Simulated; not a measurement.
`CC([SiH3])BF` + `BOCN` → `NCBF` + `BOC(C)[SiH3]`  (redistribution)

Program: an electronic-structure code. Geometries: PBE0-D4/def2-TZVP. ΔE: electronic, gas phase. CBS: MP2 limit from def2 TZ/QZ plus the TZ coupled-cluster correction, frozen cores. One conformer a species, not always the lowest.

| species | HF/def2-TZVPP energy (Eh) |
| --- | --- |
| `CC([SiH3])BF` | -493.60132 |
| `BOCN` | -195.46611 |
| `NCBF` | -219.49067 |
| `BOC(C)[SiH3]` | -469.55760 |

Task: Work out ΔE.

Result: ΔE = (-219.49067) + (-469.55760) − (-493.60132) − (-195.46611) = 0.01916 Eh = +0.52 eV. CCSD(T)/CBS gives +0.54 eV.

Largest T1 diagnostic among the species: 0.013.

In def2-TZVPP, CCSD(T) changes the Hartree–Fock value by +0.04 eV (the triples alone add +0.01 eV) and MP2 changes it by +0.08 eV.

Wall-clock times of runs on species here: PBE0-D4/def2-TZVP vibrational analysis (3 runs), 99 s to 2.5 min each. They ran on 2 to 4 threads of Arm Neoverse V1 or Intel Xeon 6975P-C. Shared hosts; development build.
